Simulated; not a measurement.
A set of 12 reactions (group exchange), with CCSD(T)/CBS values in kJ/mol:

```
                                                                        reaction      ΔE
                             `BC(N)=[Se]` + `[SiH3]S` → `BC(=[Se])[SiH2]S` + NH₃    20.0
                                    `O[SiH2]B(F)Cl` + CH₄ → `CB(F)[SiH2]O` + HCl    99.1
                           `C[SiH](F)Cl` + `O=COC=S` → `C[SiH](Cl)OC=S` + `O=CF`    55.4
           `B[CH2][GeH2][F]` + `C=CC[SiH3]` → `BC(=C)C[SiH3]` + `[CH3][GeH2][F]`    -5.3
    `C[S][Ga]([Cl])[Cl]` + `[SiH3]N1BC1` → `CB1CN1[SiH3]` + `[SH][Ga]([Cl])[Cl]`   -63.5
                               `BN[SiH2]C=C` + `N=CCl` → `BN[SiH2]Cl` + `C=CC=N`  -130.4
`OC/C(O)=N\[SiH3]` + `C[SiH]([AlH2])Cl` → `C[Si]([AlH2])([SiH3])Cl` + `N=C(O)CO`    40.8
                  `CC([SiH3])BCl` + `F[SiH](F)F` → `F[Si](F)(F)BCl` + `CC[SiH3]`    52.1
                                 `N[Si](N)(N)O` + `C=C` → `C=C[Si](N)(N)O` + NH₃    62.2
                                   `C[B](Cl)[InH2]` + BH₃ → `BB(C)Cl` + `[InH3]`     1.3
              `[Cl][GeH]([Cl])[SeH]` + `C=NC` → `C/N=C/[SeH]` + `[Cl][GeH2][Cl]`    88.1
                                      `[OH][GaH2]` + `C#C` → `C#[C][GaH2]` + H₂O    24.3
```

Computed with an electronic-structure code on PBE0-D4/def2-TZVP structures; ΔE is electronic, products minus reactants. CCSD(T)/CBS is the MP2 limit (def2-TZVPP, def2-QZVPP) plus CCSD(T) − MP2 in def2-TZVPP, frozen cores. This one scheme is used for every species. Double bonds are as drawn, so ΔE can hold a change between cis and trans. DFT in def2-TZVPP. B3LYP here is the variant with VWN-RPA as its local correlation; programs differ in this. Elements past krypton have def2 core potentials. For Ga, Ge, In, Se outer-core shells are correlated without core-valence functions, which leaves a few kJ/mol of doubt a bond. Scalar relativity is left out up to krypton. Each species was taken in one conformer, which may not be the lowest. Close contacts that the SMILES don't draw, and that count in the energies: Se···B 2.27 Å in `BC(N)=[Se]`; Se···B 2.31 Å in `BC(=[Se])[SiH2]S`.

Question: Give the mean, mean absolute and largest difference (level minus CCSD(T)/CBS, kJ/mol) for: r2SCAN-D4, PBE0-D4, B3LYP-D4, ωB97X-V, ωB97M-V, r2SCAN, PBE0, B3LYP, HF/def2-TZVPP, MP2/def2-TZVPP, SCS-MP2/def2-TZVPP, CCSD/def2-TZVPP, CCSD(T)/def2-TZVPP, HF/CBS(def2). (Best estimate.)

Answer: the program gave:
```tsv
level	mean	mean absolute	largest
r2SCAN-D4	0.5	6.1	23.3
PBE0-D4	-1.4	6.6	25.6
B3LYP-D4	0.1	5.4	18.4
ωB97X-V	0.7	5.5	26.1
ωB97M-V	1.4	4.6	21.0
r2SCAN	0.9	6.4	25.1
PBE0	-0.7	7.2	30.8
B3LYP	1.1	7.3	27.2
HF/def2-TZVPP	3.1	9.1	33.4
MP2/def2-TZVPP	1.4	3.3	9.8
SCS-MP2/def2-TZVPP	1.6	2.8	9.4
CCSD/def2-TZVPP	-0.1	2.6	8.8
CCSD(T)/def2-TZVPP	-0.5	1.6	-3.8
HF/CBS(def2)	3.3	9.0	32.3
```

The largest T1 diagnostic in the set is 0.018, for `BC(=[Se])[SiH2]S` (customary mark 0.02).

CCSD(T)/CBS is a level of theory with its own doubt, and the functionals carry their triple-zeta basis error, so these figures describe this set and don't rank the functionals.

Wall-clock times of runs on species here (2 to 14 atoms): PBE0-D4/def2-TZVPP single point (47 runs), 0.2 to 7 s each on 2 to 4 threads, plus one NVIDIA H100 GPU for 2 of the runs; r2SCAN-D4/def2-TZVPP single point (47 runs), 0.45 to 10 s each on 2 to 4 threads, plus one NVIDIA H100 GPU for 2 of the runs; wB97X-V/def2-TZVPP single point (47 runs), 0.5 to 15 s each on 2 to 4 threads, plus one NVIDIA H100 GPU for 2 of the runs; wB97M-V/def2-TZVPP single point (47 runs), 0.55 to 21 s each on 2 to 4 threads, plus one NVIDIA H100 GPU for 2 of the runs; PBE0-D4/def2-TZVP relaxation (47 runs), 0.65 s to 5.1 min each on 2 to 4 threads, plus one NVIDIA H100 GPU for 3 of the runs; PBE0-D4/def2-TZVP vibrational analysis (37 runs), 0.8 s to 5 min each on 2 to 4 threads, plus one NVIDIA H100 GPU for one of the runs. They ran on various AMD EPYC, Arm Neoverse and Intel Xeon processors (where recorded). Some hosts and some GPUs were shared, so the times are rough. The program was a development build.
